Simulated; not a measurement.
## A barrier at the coupled-cluster level

Start structure (CH8SeSi, closed shell), relaxed at PBE0-D4/def2-TZVP:

```xyz
11
angstrom
Si -0.2125 0.2652 0.2609
H 0.7383 -0.8794 0.3063
H -1.5461 -0.2428 -0.1551
H 0.2703 1.2376 -0.7556
C -0.3185 1.0812 1.9433
H 0.3616 -2.6610 -2.3252
Se 0.1829 -1.5084 -3.2146
H -0.6701 0.3736 2.6976
H -1.0117 1.9252 1.9222
H 0.6589 1.4538 2.2580
H 1.5468 -1.0452 -2.9378
```

The step: CH₆Si ([CH3][SiH3]) + H₂Se → CH₆SeSi ([CH3][SiH2][SeH]) + H₂; bonds formed: Si1–Se7, H2–H6; bonds broken: Si1–H2, H6–Se7. Program: an electronic-structure code. Basis: def2-TZVPP and def2-QZVPP. Cores are frozen in the correlated methods. Filled d shells of the heavier atoms are correlated. The def2 sets are not built for correlating such inner shells, so the correlated values are less sure here. Extrapolation: Hartree–Fock as exp(−7.88 √X), correlation as X^−2.97. Energies below are by CCSD(T) at an estimated basis limit (MP2 extrapolated from triple and quadruple zeta, plus CCSD(T) − MP2 in triple zeta).

(1) What are the electronic barrier and the energy of the step, from the start structure to the end structure? (An estimate is asked for; the value comes from the calculation.)

The T1 diagnostic stays at or below 0.012.

## Answers

(1) The calculation gives: Barrier 2.088 eV; step energy -0.458 eV (downhill); reverse barrier, their difference, 2.546 eV. Barrier and step energy count from the start structure, the reverse barrier from the end structure.

The saddle point: One imaginary mode of 1061i cm⁻¹.
```json
{"pair": "Si1–Se7", "start (Å)": "3.92", "saddle (Å)": "2.72", "end (Å)": "2.29"}
{"pair": "H2–H6", "start (Å)": "3.20", "saddle (Å)": "0.96", "end (Å)": "0.75"}
{"pair": "Si1–H2", "start (Å)": "1.49", "saddle (Å)": "1.72", "end (Å)": "4.50"}
{"pair": "H6–Se7", "start (Å)": "1.47", "saddle (Å)": "1.85", "end (Å)": "3.31"}
```

Zero-point energy (harmonic, PBE0-D4): ZPE is 2.049 eV at the start and 2.024 eV at the saddle, so the barrier goes from 2.088 to 2.063 eV.

Labels in which every atom is bracketed show which atoms are joined, not bond orders.

For scale, one of the runs: CCSD(T)/def2-TZVPP, 233 basis functions, launched by `dft run in.yaml --threads 4 --pin off --events-out ev --progress --plain --max-ram 9574MiB`. Hardware: 4 CPU threads of an Arm Neoverse V1, shared host. Wall time 2 min; peak host memory 4 GiB.
